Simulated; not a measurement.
Calculated with an electronic-structure code (gas phase, PBE0-D4/def2-TZVP geometries, no zero-point term in ΔE). CCSD(T)/CBS adds triple-zeta CCSD(T) − MP2 to the extrapolated MP2 energy (def2 sets, frozen cores). DFT in def2-TZVPP. B3LYP here is the variant with VWN-RPA as its local correlation; programs differ in this. def2 core potentials past Kr. For Sb outer-core shells are correlated without core-valence functions, which leaves a few kJ/mol of doubt a bond. Each species was taken in one conformer, which may not be the lowest.

Reaction (redistribution): `[CH3][Sb]([CH3])[SH]` + `B[Si](C)(F)[SiH3]` → `[BH2][Sb]([CH3])[CH3]` + `C[Si](F)([SiH3])S`

CCSD(T)/CBS gives -36.7 kJ/mol.

(1) Another level gave -40.9 kJ/mol. Which?
A. B3LYP-D4/def2-TZVPP
B. SCS-MP2/def2-TZVPP
C. MP2/def2-TZVPP
D. r2SCAN-D4/def2-TZVPP

Largest T1 diagnostic among the species: 0.014.

Answers

(1) B. SCS-MP2/def2-TZVPP -40.9, B3LYP-D4 -30.0, r2SCAN-D4 -35.5, MP2/def2-TZVPP -46.4 kJ/mol.

In def2-TZVPP, CCSD(T) changes the Hartree–Fock value by −8.7 kJ/mol (the triples alone add −1.5 kJ/mol) and MP2 changes it by −13.5 kJ/mol.

CCSD(T)/CBS has its own doubt, a few kJ/mol and more with outer-core shells, so smaller differences from it don't rank the levels.

Wall times of runs on species here (11 to 13 atoms): PBE0-D4/def2-TZVPP single point (4 runs), 3 to 3.8 s each; CCSD(T)/def2-TZVPP single point (4 runs), 3.3 to 3.9 min each. They ran on 4 threads of various AMD EPYC and Arm Neoverse processors. The hosts were shared, so the times are rough. The program was a development build.
